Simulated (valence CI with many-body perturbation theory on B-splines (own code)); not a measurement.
**E1 line list for No89+**

Computed by relativistic CI+MBPT: three valence electrons over a frozen Dirac-Fock core [Ne], radial functions for each j: 11 s, 11 p, 10 d, 8 f, 5 g, 2 h, with the one-electron correlation potential Σ1 (screened to all orders), the two-electron term Σ2, the three-electron term Σ3, Breit, model QED; selected single and double excitations, second order for the rest, scaled by the run's own slope (own B-spline code, finite nucleus).

The last digits are not significant, and no measured levels were compared; by estimate large intervals hold to a few tenths of a per cent, small ones and those within an open d or f shell to about a per cent.

Lines 101 to 150 of 560 in falling wavelength, among levels below 64519 × 10³ cm⁻¹, chosen from the strongest by gf and those to the six lowest levels. Wavelengths and rates use the calculated energies. Electric multipoles are in the length gauge with retardation, E1 and E2 with the static RPA response of the core. Weak lines are less certain than strong ones. Lines between different terms over intervals too small for the method are left out, as are lines whose strength nearly cancels. The highest levels of a list are the least certain.

Levels are named by their leading jj configuration (3d3/2^4 stands for four electrons in 3d with j = 3/2), which in mixed levels can hold well under half, so a name can repeat and another be missing. Letters in brackets count levels of one name in rising energy.

```tsv
λ vac (nm)	Upper	Lower	A (s⁻¹)	S (a.u.)
1.798	(3s 3p3/2 3d5/2) J=5/2 [a]	(3s 3p3/2^2) J=5/2	1.21e+12	2.08e-02
1.797	(3p3/2 3d3/2 3d5/2) J=7/2 [c]	(3p3/2^2 3d3/2) J=5/2	2.33e+12	5.34e-02
1.796	(3d3/2^2 3d5/2) J=1/2	(3p3/2 3d3/2^2) J=1/2	1.27e+12	7.27e-03
1.796	(3d3/2^2 3d5/2) J=5/2 [b]	(3p3/2 3d3/2^2) J=3/2 [b]	1.53e+12	2.63e-02
1.796	(3p3/2^2 3d5/2) J=3/2	(3p3/2^3) J=3/2	2.20e+12	2.51e-02
1.794	(3d3/2 3d5/2^2) J=5/2 [b]	(3p3/2 3d3/2 3d5/2) J=5/2 [c]	5.65e+11	9.67e-03
1.793	(3s 3d3/2 3d5/2) J=7/2 [a]	(3s 3p3/2 3d3/2) J=5/2 [b]	1.78e+12	4.05e-02
1.793	(3p3/2 3d3/2 3d5/2) J=5/2 [c]	(3p3/2^2 3d3/2) J=5/2	1.18e+12	2.01e-02
1.792	(3p3/2 3d5/2^2) J=5/2 [b]	(3p3/2^2 3d5/2) J=5/2 [a]	1.56e+12	2.66e-02
1.791	(3d3/2 3d5/2^2) J=3/2 [b]	(3p3/2 3d3/2 3d5/2) J=1/2 [b]	9.49e+11	1.08e-02
1.791	(3p3/2 3d5/2^2) J=3/2 [a]	(3p3/2^2 3d5/2) J=5/2 [a]	1.60e+12	1.81e-02
1.791	(3d3/2 3d5/2^2) J=5/2 [b]	(3p3/2 3d3/2 3d5/2) J=7/2 [c]	5.43e+11	9.23e-03
1.790	(3p3/2 3d5/2^2) J=1/2	(3p3/2^2 3d5/2) J=1/2	3.03e+12	1.72e-02
1.790	(3p3/2 3d3/2 3d5/2) J=1/2 [b]	(3p3/2^2 3d3/2) J=3/2 [b]	1.81e+12	1.02e-02
1.788	(3s 3p1/2 3d5/2) J=5/2 [b]	(3s 3p1/2 3p3/2) J=3/2 [b]	9.00e+11	1.52e-02
1.788	(3d3/2^2 3d5/2) J=3/2	(3p3/2 3d3/2^2) J=3/2 [a]	8.76e+11	9.89e-03
1.787	(3p3/2 3d5/2^2) J=3/2 [b]	(3p3/2^2 3d5/2) J=5/2 [b]	1.35e+12	1.52e-02
1.787	(3s 3d5/2^2) J=1/2	(3s 3p3/2 3d5/2) J=3/2 [b]	2.07e+12	1.17e-02
1.787	(3p1/2 3p3/2 3d5/2) J=3/2 [b]	(3p1/2 3p3/2^2) J=1/2	8.26e+11	9.30e-03
1.787	(3s 3d3/2 3d5/2) J=3/2 [b]	(3s 3p3/2 3d3/2) J=3/2 [b]	7.25e+11	8.17e-03
1.786	(3p1/2 3d3/2 3d5/2) J=3/2 [a]	(3p1/2 3p3/2 3d3/2) J=3/2 [a]	8.95e+11	1.01e-02
1.786	(3p1/2 3d3/2 3d5/2) J=7/2 [a]	(3p1/2 3p3/2 3d3/2) J=5/2 [a]	9.73e+11	2.19e-02
1.786	(3p1/2 3d3/2 3d5/2) J=1/2	(3p1/2 3p3/2 3d3/2) J=1/2 [a]	1.34e+12	7.54e-03
1.785	(3s 3p3/2 3d5/2) J=5/2 [b]	(3s 3p3/2^2) J=3/2	2.63e+12	4.43e-02
1.783	(3s 3d3/2 3d5/2) J=5/2 [a]	(3s 3p3/2 3d3/2) J=3/2 [a]	1.33e+12	2.24e-02
1.782	(3p3/2^2 3d5/2) J=5/2 [b]	(3p3/2^3) J=3/2	3.10e+12	5.20e-02
1.782	(3p3/2 3d3/2 3d5/2) J=9/2 [b]	(3p3/2^2 3d3/2) J=7/2	2.69e+12	7.50e-02
1.781	(3d3/2 3d5/2^2) J=3/2 [a]	(3p3/2 3d3/2 3d5/2) J=5/2 [b]	6.04e+11	6.74e-03
1.781	(3p3/2 3d3/2 3d5/2) J=3/2 [b]	(3p3/2^2 3d3/2) J=1/2	1.50e+12	1.68e-02
1.780	(3d3/2 3d5/2^2) J=3/2 [a]	(3p3/2 3d3/2 3d5/2) J=3/2 [a]	1.26e+12	1.40e-02
1.780	(3p1/2 3p3/2 3d5/2) J=5/2 [a]	(3s 3p3/2 3d3/2) J=5/2 [a]	7.95e+11	1.33e-02
1.778	(3s 3d5/2^2) J=5/2	(3s 3p3/2 3d5/2) J=3/2 [a]	4.62e+11	7.69e-03
1.778	(3s 3p1/2 3d5/2) J=3/2	(3s 3p1/2 3p3/2) J=3/2 [b]	2.87e+11	3.19e-03
1.777	(3d3/2 3d5/2^2) J=7/2 [a]	(3p3/2 3d3/2 3d5/2) J=7/2 [a]	9.03e+11	2.00e-02
1.776	(3s^2 3d5/2) J=5/2	(3s^2 3p3/2) J=3/2	1.68e+12	2.79e-02
1.775	(3p1/2 3d3/2 3d5/2) J=5/2 [a]	(3p1/2 3p3/2 3d3/2) J=5/2 [a]	5.61e+11	9.29e-03
1.774	(3d3/2 3d5/2^2) J=3/2 [b]	(3p3/2 3d3/2 3d5/2) J=5/2 [d]	1.84e+12	2.03e-02
1.773	(3s 3p1/2 3d5/2) J=7/2	(3s 3p1/2 3p3/2) J=5/2	1.37e+12	3.02e-02
1.773	(3p3/2 3d5/2^2) J=3/2 [b]	(3p3/2^2 3d5/2) J=3/2	2.99e+12	3.29e-02
1.773	(3d3/2 3d5/2^2) J=11/2	(3p3/2 3d3/2 3d5/2) J=11/2	7.25e+11	2.39e-02
1.770	(3s 3p3/2 3d5/2) J=7/2 [a]	(3s 3p3/2^2) J=5/2	1.90e+12	4.17e-02
1.770	(3p1/2^2 3d5/2) J=5/2	(3p1/2^2 3p3/2) J=3/2	9.32e+11	1.53e-02
1.769	(3d3/2 3d5/2^2) J=1/2	(3p3/2 3d3/2 3d5/2) J=1/2 [a]	1.26e+12	6.90e-03
1.768	(3d3/2 3d5/2^2) J=1/2	(3p3/2 3d3/2 3d5/2) J=3/2 [a]	1.13e+12	6.15e-03
1.767	(3d3/2 3d5/2^2) J=5/2 [a]	(3p3/2 3d3/2 3d5/2) J=5/2 [a]	3.65e+11	5.96e-03
1.767	(3p1/2 3p3/2 3d5/2) J=5/2 [b]	(3p1/2 3p3/2^2) J=3/2	1.96e+12	3.21e-02
1.765	(3p1/2 3d3/2 3d5/2) J=5/2 [b]	(3s 3d3/2^2) J=3/2	5.58e+11	9.08e-03
1.764	(3p3/2 3d3/2 3d5/2) J=5/2 [c]	(3p3/2^2 3d3/2) J=3/2 [a]	1.05e+12	1.71e-02
1.764	(3s 3p3/2 3d5/2) J=3/2 [b]	(3s 3p3/2^2) J=1/2	1.32e+12	1.43e-02
1.762	(3s 3p1/2 3d5/2) J=5/2 [a]	(3s 3p1/2 3p3/2) J=3/2 [a]	1.55e+12	2.51e-02
```

Timing: the calculation behind this took 52 s on one thread of Intel Xeon Platinum 8559C (Emerald Rapids). The host was shared with other jobs.
